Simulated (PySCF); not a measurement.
FMg (SMILES [F][Mg+]), charge +1, singlet, at a GFN2-xTB geometry (such geometries of metal compounds can be far from the true shape).

PySCF was given this input:
```python
from pyscf import gto, scf

mol = gto.M(
    atom='''
Mg   -0.00000000   -0.00000000   -0.74597931
F     0.00000000    0.00000000    0.99463908
''',
    basis='6-31g*',
    charge=1,
    verbose=4,
)

mf = scf.RHF(mol)
mf.kernel()
```

Q: What is the computed nuclear repulsion energy (HF/6-31G* run with PySCF)?

A: 32.8338 Eh

Q: Estimate the total energy that HF/6-31G* returns for this input.

A: -298.8007 Eh
